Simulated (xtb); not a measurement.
Species: H₂BrClSi, SMILES `Cl[SiH2]Br` (charge 0, multiplicity 1).

Question: Give a relaxed geometry from xtb with GFN2-xTB.

Answer: The relaxation ends at this geometry, roughly tetrahedral at silicon (the molecule has no rotatable bond, so it has a single conformer).
Z-matrix (Å, degrees):
```
Si
H 1 1.4501
H 1 1.4501 2 114.60
Cl 1 2.0076 2 111.02 3 126.76
Br 1 2.2059 2 104.86 3 -114.41
```
